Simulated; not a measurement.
The numbers below are computed, except where a source is named.
Correlation energies from several functionals, in hartree. Species: Si3+ [Ne] 3s1; Zr4+ [Kr]; Ag [Kr] 4d10 5s1; Li [He] 2s1. Code: a radial shooting solver on a logarithmic mesh with Libxc functionals. Model: non-relativistic Kohn-Sham, PBE, spin-polarised, spherical densities, point nucleus. Every spin shell is full or empty, so the densities are truly spherical. Functionals are evaluated on that one density, not self-consistently.

functional      Si3+     Zr4+       Ag         Li
PW92        -0.90830  -3.4742  -4.4414   -0.15072
VWN5        -0.91298  -3.4898  -4.4611   -0.15140
PZ          -0.90526  -3.4725  -4.4389   -0.15009
Wigner      -0.54706  -1.9385  -2.4918   -0.10418
Chachiyo    -0.89267  -3.4277  -4.3811   -0.14757
PBE         -0.40038  -1.8551  -2.4726  -0.051003
PBEsol      -0.47431  -2.1174  -2.8002  -0.064390
P86         -0.45293  -2.1141  -2.8016  -0.052195
AM05        -0.81969  -3.2179  -4.1330   -0.13163
OP (B88)    -0.44274  -1.7764  -2.2945  -0.061891
TPSS        -0.40185  -1.8585  -2.4736  -0.049222
revTPSS     -0.41136  -1.8825  -2.5046  -0.052254
SCAN        -0.39844  -1.8430  -2.4758  -0.045993
Tao-Mo      -0.36267  -1.7780  -2.3864  -0.034623

Time and hardware: 4 timed runs behind this needed 0.15 to 0.32 s of wall time each, on one thread (processor not recorded).
